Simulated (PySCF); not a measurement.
Job file and geometry (Å, from GFN2-xTB) of an NMR shielding run on SMILES C[Si@@H]([GeH3])C(=O)OC=O, C3H8GeO3Si, PySCF 2.14.0, density-fitted response routines, GIAO PBE0/pcSseg-1 NMR shielding, non-relativistic, gas phase; density fitting, a coarse starting grid and PySCF grid level 2 are the driver's defaults:

```
$ OMP_NUM_THREADS=1 python probes_run.py task.json out

{"job": {"kind": "nmr", "xc": "PBE0", "basis": "pcSseg-1"}, "charge": 0, "multiplicity": 1}
C     -1.467013    -1.925909     0.523041
Si    -0.819733    -0.597822    -0.670628
Ge    -1.277490     1.606096    -0.032986
C      1.099276    -0.620161    -0.531534
O      1.862459    -1.495695    -0.785873
O      1.493589     0.635074    -0.050392
C      2.770081     0.991752     0.208795
O      3.746888     0.330898     0.109874
H     -1.218542    -1.684847     1.554643
H     -1.036976    -2.897714     0.296400
H     -2.547800    -2.013746     0.455997
H     -1.132590    -0.940198    -2.063558
H     -0.870542     1.941760     1.368342
H     -2.732665     1.977096    -0.071632
H     -0.621042     2.658404    -0.869065
H      2.744503     2.043957     0.547164
```

Task: Write the output of this run.

Result: 
```
coarse grid: 64688 points
cycle   1  E = -2709.9867895059  dE =  5.587e-01  |g| = 1.408e+00  |ddm| = 3.760e+00
cycle   2  E = -2709.0161858894  dE =  9.706e-01  |g| = 2.627e+00  |ddm| = 2.346e+00
cycle   3  E = -2710.2161515957  dE = -1.200e+00  |g| = 5.925e-01  |ddm| = 1.940e+00
cycle   4  E = -2710.2734358470  dE = -5.728e-02  |g| = 1.586e-01  |ddm| = 4.164e-01
cycle   5  E = -2710.2772643686  dE = -3.829e-03  |g| = 5.005e-02  |ddm| = 9.446e-02
cycle   6  E = -2710.2776061445  dE = -3.418e-04  |g| = 1.123e-02  |ddm| = 2.735e-02
cycle   7  E = -2710.2776276205  dE = -2.148e-05  |g| = 2.790e-03  |ddm| = 1.068e-02
cycle   8  E = -2710.2776287913  dE = -1.171e-06  |g| = 1.523e-03  |ddm| = 2.472e-03
final grid: 135192 points
cycle   9  E = -2710.2776251246  dE =  1.136e-06  |g| = 2.989e-03  |ddm| = 2.758e-03
cycle  10  E = -2710.2776202441  dE =  4.881e-06  |g| = 6.032e-03  |ddm| = 4.869e-03
cycle  11  E = -2710.2776266838  dE = -6.440e-06  |g| = 3.488e-04  |ddm| = 3.329e-03
cycle  12  E = -2710.2776267043  dE = -2.052e-08  |g| = 5.006e-05  |ddm| = 2.108e-04
cycle  13  E = -2710.2776267047  dE = -4.034e-10  |g| = 8.154e-06  |ddm| = 3.418e-05
converged SCF energy = -2710.2776267047

GIAO shielding tensors (ppm)
atom      isotropic    diamagn.    paramagn.     s11        s22        s33       span
  0 C      192.645     252.598     -59.953    187.902    192.882    197.152      9.251
  1 Si     391.274     881.150    -489.876    358.552    393.413    421.857     63.305
  2 Ge    1692.882    2758.428   -1065.546   1663.634   1683.770   1731.241     67.607
  3 C        3.442     256.829    -253.387   -127.011     55.555     81.783    208.794
  4 O     -236.610     401.075    -637.685   -667.746   -319.294    277.210    944.956
  5 O      -17.518     409.761    -427.279   -286.985    111.333    123.097    410.082
  6 C       28.553     244.613    -216.061    -87.225     69.678    103.205    190.430
  7 O     -158.123     397.262    -555.384   -508.623   -258.118    292.373    800.996
  8 H       31.178      31.508      -0.330     26.335     29.629     37.571     11.237
  9 H       30.764      29.326       1.438     25.524     27.787     38.980     13.455
 10 H       31.270      28.574       2.695     26.453     28.368     38.988     12.536
 11 H       27.068      28.679      -1.611     24.108     24.827     32.269      8.160
 12 H       28.407      31.091      -2.684     22.333     23.132     39.755     17.422
 13 H       28.652      29.731      -1.080     21.917     22.798     41.241     19.324
 14 H       28.369      30.521      -2.152     21.748     23.087     40.273     18.524
 15 H       23.737      26.775      -3.038     18.272     25.478     27.461      9.189
```

Relativistic effects, spin–orbit coupling among them, are left out; they matter for Ge and for the light atoms bonded to it.

Size and cost of the density-fitted run: 207 basis functions, 72 s wall time on 1 thread of an Arm Neoverse N1, shared host; peak memory 0.95 GiB.
